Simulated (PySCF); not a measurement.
**Löwdin shares of the frontier orbitals**

Species: [Ti(CH3)2Cl2], C₂H₆Cl₂Ti (singlet state).
Geometry (PBE0-D3(BJ)/def2-SVP, Å), atoms numbered from 1 in this order:
```
atom  x, y, z in Å
C1     1.486   -0.664    0.274
Ti2    0.074    0.785    0.226
C3    -1.570   -0.139   -0.511
Cl4    0.734    2.262   -1.236
Cl5   -0.347    1.423    2.275
H6     1.118   -1.495    0.900
H7     2.411   -0.248    0.707
H8     1.677   -1.013   -0.755
H9    -2.271    0.623   -0.889
H10   -2.044   -0.726    0.293
H11   -1.257   -0.801   -1.336
```

Method: PySCF, TDDFT CAM-B3LYP/def2-SVPD, vertical, gas phase, core orbitals frozen in the response.

Frontier orbitals with the atoms that hold most of them (Löwdin shares over 4%, at most four atoms; ? is withheld):

```
orbital  ε (eV)                     atoms
 LUMO+2   -1.06   Ti2 72%, Cl5 9%, Cl4 8%
 LUMO+1   -1.49   Ti2 82%, Cl4 5%, Cl5 4%
   LUMO   -1.49   Ti2 81%, Cl4 7%, Cl5 6%
   HOMO   -9.99                         ?
 HOMO-1  -10.07                         ?
 HOMO-2  -10.65          Cl5 48%, Cl4 45%
 HOMO-3  -10.98  Cl5 49%, Cl4 36%, Ti2 7%
```

Question: Which atoms hold the HOMO, and with what shares?

Answer: C3 (bonded to Ti and 3 H) 29%; Ti2 (bonded to 2 C and 2 Cl) 24%; C1 (bonded to Ti and 3 H) 23%. By element: carbon 52%, titanium 24%.

Question: Which atoms hold the HOMO-1, and with what shares?

Answer: Ti2 (bonded to 2 C and 2 Cl) 36%; C1 (bonded to Ti and 3 H) 25%; C3 (bonded to Ti and 3 H) 19%; Cl5 (bonded to Ti) 4%. By element: carbon 43%, titanium 36%, chlorine 4% or more.

Within 0.005 eV of a neighbour in this list lie LUMO/LUMO+1.

Question: How does S1 compare with the orbital gap of 8.51 eV?

Answer: S1 is at 3.49 eV (f = 0.0001), 5.02 eV below the gap, made of HOMO-1→LUMO/LUMO+1 (≥89%). Its leading pair isn't HOMO and LUMO; the energies of that pair differ by 8.59 eV. 

For S1 the Löwdin share of titanium is 36% in HOMO-1 and 82% in LUMO+1.

Next come S2 at 3.72 eV (f 0.0003), HOMO-1→LUMO/LUMO+1 (≥87%); S3 at 3.79 eV (f 0.0000), HOMO→LUMO/LUMO+1 (≥91%); S4 at 3.95 eV (f 0.0004), HOMO→LUMO/LUMO+1 (≥94%); S5 at 4.31 eV (f 0.0000), HOMO-1→LUMO+2 (90%).

Orbitals of the list HOMO-3 to LUMO+2 that lie within 0.01 eV of each other are written together with a slash and their weights summed (≥ marks a lower bound); for degenerate orbitals outside that list single weights are arbitrary.

Löwdin shares depend on the basis, the more so with diffuse functions.

The TDDFT CAM-B3LYP/def2-SVPD run behind this (11 atoms in its input) took 3.2 min of wall time on one thread of Intel Xeon Platinum 8488C, with a peak memory of 1 GiB. The host was shared, so the time is rough.
